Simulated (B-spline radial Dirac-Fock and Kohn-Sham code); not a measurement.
Electron momentum distribution of Am: Compton profiles

System: atomic americium, [Rn] 5f5 6d2 7s2 (not the ground configuration).

Calculated with a radial finite-basis atomic code, using the impulse approximation on Dirac-Fock orbitals of the configuration average with a finite nucleus. pz is in atomic units of momentum; subshell profiles are per electron, for a selection of subshells; open shells are spread over both j values by their weights.

| pz | J total | J 4p1/2 | J 5s1/2 | J 5d5/2 | J 7s1/2 |
| --- | --- | --- | --- | --- | --- |
| 0 | 13.97 | 0.0684 | 0.221 | 0.138 | 1.72 |
| 0.1 | 13.54 | 0.0684 | 0.221 | 0.138 | 1.52 |
| 0.15 | 13.08 | 0.0684 | 0.220 | 0.138 | 1.30 |
| 0.21 | 12.43 | 0.0684 | 0.219 | 0.138 | 0.994 |
| 0.31 | 11.41 | 0.0684 | 0.216 | 0.138 | 0.538 |
| 0.45 | 10.43 | 0.0684 | 0.210 | 0.138 | 0.181 |
| 0.66 | 9.522 | 0.0684 | 0.197 | 0.138 | 0.0686 |
| 0.96 | 8.265 | 0.0684 | 0.172 | 0.138 | 0.0601 |
| 1.4 | 6.666 | 0.0681 | 0.131 | 0.135 | 0.0209 |
| 2 | 5.480 | 0.0673 | 0.0784 | 0.122 | 0.00484 |
| 3 | 4.162 | 0.0638 | 0.0318 | 0.0792 | 0.00345 |
| 4.3 | 2.847 | 0.0539 | 0.0241 | 0.0275 | 0.000711 |
| 6.3 | 2.006 | 0.0323 | 0.0153 | 0.00615 | 0.000451 |
| 9.2 | 1.295 | 0.0101 | 0.00346 | 0.00485 | 8.90e-05 |
| 13 | 0.7306 | 0.00487 | 0.00270 | 0.00127 | 5.65e-05 |
| 20 | 0.3252 | 0.00295 | 0.000401 | 0.000411 | 8.49e-06 |
| 28 | 0.1556 | 0.000569 | 0.000278 | 0.000258 | 5.45e-06 |
| 41 | 0.06000 | 0.000276 | 7.21e-05 | 5.15e-05 | 1.44e-06 |
| 60 | 0.02119 | 0.000158 | 9.49e-06 | 4.71e-06 | < 1e-6 |
| 88 | 0.007349 | 4.13e-05 | 7.84e-06 | < 1e-6 | < 1e-6 |
| 130 | 0.002358 | 7.46e-06 | 3.38e-06 | < 1e-6 | < 1e-6 |

J(0) = 13.97. The 7s1/2 subshell gives the largest part, 25 %.

Mean momentum ⟨p⟩ by subshell (a.u.): 1s1/2 119, 2s1/2 42.1, 2p1/2 54.4, 2p3/2 42.9, 3s1/2 20.7, 3p1/2 24.7, 3p3/2 21.2, 3d3/2 25.5, 3d5/2 24.5, 4s1/2 11.1, 4p1/2 12.5, 4p3/2 11.1, 4d3/2 12.5, 4d5/2 12.1, 4f5/2 13.3, 4f7/2 13.1, 5s1/2 5.62, 5p1/2 6.06, 5p3/2 5.39, 5d3/2 5.51, 5d5/2 5.31, 5f5/2 4.28, 5f7/2 4.18, 6s1/2 2.43, 6p1/2 2.46, 6p3/2 2.07, 6d3/2 1.47, 6d5/2 1.38, 7s1/2 0.649.
